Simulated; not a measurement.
Z-matrix (Å, degrees):
```
C
N 1 1.469
H 1 1.092 2 112.4
H 1 1.089 2 108.9 3 -121.1
H 1 1.089 2 108.9 3 121.1
Al 2 2.046 1 116.4 3 180.0
H 2 1.016 1 110.7 3 -58.6
H 2 1.016 1 110.7 3 58.5
C 6 1.966 2 103.2 1 -63.5
C 6 1.966 2 103.3 1 62.6
F 6 1.688 2 94.0 1 179.6
H 9 1.095 6 110.7 2 -172.0
H 9 1.096 6 112.9 2 69.2
H 9 1.096 6 112.9 2 -53.0
H 10 1.096 6 112.8 2 -69.4
H 10 1.096 6 113.0 2 52.7
H 10 1.095 6 110.7 2 171.7
```

The species carries charge 0 and has multiplicity 1.

Problem. List the B3LYP/def2-TZVPP orbital energies in eV. (Estimate.)

Solution. The calculation gave: Occupied: -1522.85, -669.15, -391.36, -278.52, -275.25, -275.25, -110.84, -71.54, -71.45, -71.39, -29.69, -26.09, -19.62, -17.90, -17.68, -15.40, -13.97, -13.05, -11.60, -11.34, -10.36, -10.22, -10.15, -9.94, -9.90, -9.61, -9.56, -7.93, -6.76. Lowest empty: -0.22, 0.89, 1.15, 1.19, 1.98, 2.12, 2.33, 2.82.

B3LYP here is the variant with VWN-RPA as its local correlation; programs differ in this.
